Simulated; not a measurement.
Values are calculated unless marked as measured or tabulated.
In, configuration [Kr] 4d10 5s2 5p1 (the NIST ground configuration). Code: a radial shooting solver on a logarithmic mesh with Libxc functionals. Model: Dirac Kohn-Sham, PW91, spin-unpolarised, spherical densities, point nucleus; open shells are shared between the two j in proportion to 2j + 1.

Radial electron density D(r) = 4 pi r^2 rho(r):

| r (bohr) | D(r) (e/bohr) |
|---|---|
| 0.002943 | 9.086 |
| 0.003399 | 11.37 |
| 0.003957 | 14.30 |
| 0.004606 | 17.82 |
| 0.005362 | 21.98 |
| 0.006242 | 26.79 |
| 0.007209 | 31.89 |
| 0.008393 | 37.75 |
| 0.00977 | 43.86 |
| 0.01137 | 49.89 |
| 0.01314 | 55.13 |
| 0.01529 | 59.67 |
| 0.0178 | 62.68 |
| 0.02073 | 63.81 |
| 0.02413 | 62.98 |
| 0.02786 | 60.74 |
| 0.03244 | 57.72 |
| 0.03776 | 55.38 |
| 0.04396 | 55.19 |
| 0.05118 | 58.17 |
| 0.05911 | 63.88 |
| 0.06881 | 71.48 |
| 0.08011 | 77.94 |
| 0.09326 | 80.23 |
| 0.1086 | 76.73 |
| 0.1254 | 69.09 |
| 0.146 | 60.19 |
| 0.1699 | 55.14 |
| 0.1978 | 56.41 |
| 0.2303 | 61.84 |
| 0.266 | 65.48 |
| 0.3096 | 62.34 |
| 0.3605 | 51.03 |
| 0.4196 | 36.08 |
| 0.4885 | 24.24 |
| 0.5642 | 19.41 |
| 0.6568 | 19.91 |
| 0.7646 | 21.77 |
| 0.8901 | 21.30 |
| 1.036 | 17.85 |
| 1.197 | 13.25 |
| 1.393 | 8.767 |
| 1.622 | 5.536 |
| 1.888 | 3.542 |
| 2.181 | 2.421 |
| 2.539 | 1.677 |
| 2.955 | 1.155 |
| 3.44 | 0.7581 |
| 4.005 | 0.4617 |
| 4.626 | 0.2668 |
| 5.385 | 0.1381 |
| 6.269 | 0.06654 |
| 7.298 | 0.02986 |
| 8.496 | 0.01208 |
| 9.812 | 0.004222 |
| 11.42 | 0.001047 |
| 13.3 | 0.0001995 |

D(r) has 4 maxima, at r = 0.0209, 0.0918, 0.272, 0.809 bohr, and minima at 0.0412, 0.178, 0.592 bohr, inside which lie 2.04, 11.22, 28.97 electrons.

The run behind this took 0.16 s (wall time) on one thread (processor not recorded).
